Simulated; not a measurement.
Np8+, 85 electrons, occupied as [Hg] 5f1 6p4. All-electron calculation, scalar-relativistic Kohn-Sham, PBE, spin-unpolarised, spherical densities, point nucleus. Program: a radial shooting solver on a logarithmic mesh with Libxc functionals.

Unscreened Slater integrals over Kohn-Sham orbitals (hartree).

F0(5f,5f): 0.80147
F2(5f,5f): 0.41324
F4(5f,5f): 0.27459
F6(5f,5f): 0.20328
F0(5f,6p): 0.65241
F2(5f,6p): 0.29941
G2(5f,6p): 0.18165
G4(5f,6p): 0.14039
F0(5f,6s): 0.72037
G3(5f,6s): 0.22419
F0(5f,5d): 0.90283
F2(5f,5d): 0.44615
F4(5f,5d): 0.29232
G1(5f,5d): 0.53778
G3(5f,5d): 0.33522
G5(5f,5d): 0.24037
F0(6p,6p): 0.58184
F2(6p,6p): 0.32188
F0(6p,6s): 0.62016
G1(6p,6s): 0.39698
F0(6p,5d): 0.69554
F2(6p,5d): 0.25345
G1(6p,5d): 0.076177
G3(6p,5d): 0.074678
F0(6s,6s): 0.67254
F0(6s,5d): 0.78163
G2(6s,5d): 0.13922
F0(5d,5d): 1.0630
F2(5d,5d): 0.56547
F4(5d,5d): 0.38643

Derived for the open shells (J is the average intra-shell exchange parameter used in DFT+U). 5f: F4/F2 = 0.664, F6/F2 = 0.492, J = (286 F2 + 195 F4 + 250 F6)/6435 = 0.03458 hartree. 6p: J = F2/5 = 0.06438 hartree.

Timing: the run behind this took 0.18 s (wall time) on one thread (processor not recorded).
